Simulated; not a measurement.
Z-matrix (Å, degrees):
```
C
N 1 1.3489
H 2 1.0034 1 121.44
H 2 1.0055 3 117.87 1 -179.97
C 1 1.3639 2 127.00 3 -179.98
H 1 1.0874 2 113.66 3 0.03
H 5 1.0888 1 117.04 6 179.99
Si 5 1.8348 7 125.09 1 -179.98
H 8 1.5281 5 96.24 7 0.00
```
Charge 0, spin multiplicity 1.

Level of theory: the program with frozen-core CCSD(T)/cc-pVTZ // B3LYP-D3(BJ)/def2-TZVP.

```
Item                            Value
----------------------  -------------
HF energy               -422.02153 Ha
MP2 correlation energy    -0.63709 Ha
```

Q: Estimate the CCSD correlation energy, the (T) correction, the total energy and the T1 diagnostic.

A: 
```
Item                             Value
-----------------------  -------------
CCSD correlation energy    -0.67329 Ha
(T) correction             -0.03119 Ha
CCSD(T) total energy     -422.72600 Ha
T1 diagnostic                    0.015
```
